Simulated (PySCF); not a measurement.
**A survey of ¹⁷O NMR shifts**

PySCF calculation with geometry from GFN2-xTB and σ from GIAO-PBE0/pcSseg-1; in vacuum, equivalent nuclei averaged, one computed conformer, relativity neglected.

Shieldings were converted by a linear fit to measured shifts: ¹⁷O (scatter 10.7 ppm rms, 12.2 ppm with the 3 outliers that the fit left out vs liquid water, solution or neat liquid). A few per cent of atoms miss by over 2 rms, more outside the fitted compound classes.

Give the ¹⁷O shifts of `O=C(O)/C=C\[C@H](Cl)[SiH2][SiH3]`, `COC(=O)CCS(=O)(=O)O`, `C[C@H](F)C(C)(C)C(=O)Cl`, `CC(C)[C@H](F)CC(=O)Cl`, `[SiH3]OCOC1=C([SiH2]Cl)C1`, `CS(=O)(=O)NS(=O)(=O)F`, `CC(=O)[C@@H]1C[SiH2]O[Si@H]1Cl`, `COC[SiH2]O[SiH3]`.

Answers


```
                                                           compound                                      environment  δ (ppm)
  [O:1]=[C:2]([OH:3])/[CH:4]=[CH:5]\[C@H:6]([Cl:7])[SiH2:8][SiH3:9]                              O1: carbonyl oxygen    359.1
  [O:1]=[C:2]([OH:3])/[CH:4]=[CH:5]\[C@H:6]([Cl:7])[SiH2:8][SiH3:9]                         O3: acid hydroxyl oxygen    157.5
[CH3:1][O:2][C:3](=[O:4])[CH2:5][CH2:6][S:7](=[O:8])(=[O:9])[OH:10]                        O4: ester carbonyl oxygen    334.6
[CH3:1][O:2][C:3](=[O:4])[CH2:5][CH2:6][S:7](=[O:8])(=[O:9])[OH:10]                            O8/9: S=O oxygen (×2)    166.1
[CH3:1][O:2][C:3](=[O:4])[CH2:5][CH2:6][S:7](=[O:8])(=[O:9])[OH:10]                       O10: oxygen bonded to S, H    148.6
[CH3:1][O:2][C:3](=[O:4])[CH2:5][CH2:6][S:7](=[O:8])(=[O:9])[OH:10]                          O2: ester alkoxy oxygen    139.8
                                            C[C@H](F)C(C)(C)C(=O)Cl                                  carbonyl oxygen    496.3
                                              CC(C)[C@H](F)CC(=O)Cl                                  carbonyl oxygen    514.4
      [SiH3:1][O:2][CH2:3][O:4][C:5]1=[C:6]([SiH2:7][Cl:8])[CH2:9]1                                 O4: ether oxygen    114.8
      [SiH3:1][O:2][CH2:3][O:4][C:5]1=[C:6]([SiH2:7][Cl:8])[CH2:9]1                       O2: oxygen bonded to C, Si      6.5
       [CH3:1][S:2](=[O:3])(=[O:4])[NH:5][S:6](=[O:7])(=[O:8])[F:9]                            O3/4: S=O oxygen (×2)    189.8
       [CH3:1][S:2](=[O:3])(=[O:4])[NH:5][S:6](=[O:7])(=[O:8])[F:9]                            O7/8: S=O oxygen (×2)    187.0
   [CH3:1][C:2](=[O:3])[C@@H:4]1[CH2:5][SiH2:6][O:7][Si@H:8]1[Cl:9]                                O3: ketone oxygen    546.2
   [CH3:1][C:2](=[O:3])[C@@H:4]1[CH2:5][SiH2:6][O:7][Si@H:8]1[Cl:9]  O7: oxygen bonded to 2 Si, in a 5-membered ring     23.7
                           [CH3:1][O:2][CH2:3][SiH2:4][O:5][SiH3:6]                                 O2: ether oxygen    -36.8
                           [CH3:1][O:2][CH2:3][SiH2:4][O:5][SiH3:6]                        O5: oxygen bonded to 2 Si    -36.9
```

In solution the two oxygens of a carboxylic acid give one averaged line by proton exchange, and hydrogen bonding shields acid and N–H amide carbonyl oxygens by tens of ppm; neither is in these numbers.

Timing: 8 timed runs behind this (PBE0/pcSseg-1 NMR shielding; inputs of 13 to 19 atoms) needed 33 to 98 s of wall time each (median 50 s), on one thread of various Arm Neoverse and Intel Xeon processors (where recorded). Some hosts were shared, so the times are rough.
